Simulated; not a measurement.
Input:

Input:
```yaml
crystal:
  periodic: [false, false, false]
  atoms:
    - {symbol: Tl, position_ang: [-0.00000000, -0.00000000, -0.47480352]}
    - {symbol: Cl, position_ang: [0.00000000, 0.00000000, 2.26229912]}
basis:
  gaussian:
    orbitals: def2-TZVPD
hamiltonian:
  xc: {name: LC-wPBE}
total_charge: -1
magnetization: {spin_polarized: true, initial_magnetization: 1}
output: {forces: true}
```

### Question
What final total energy does it print?

### Answer
-632.71634 Eh (LC-wPBE/def2-TZVPD). The basis has 102 functions.
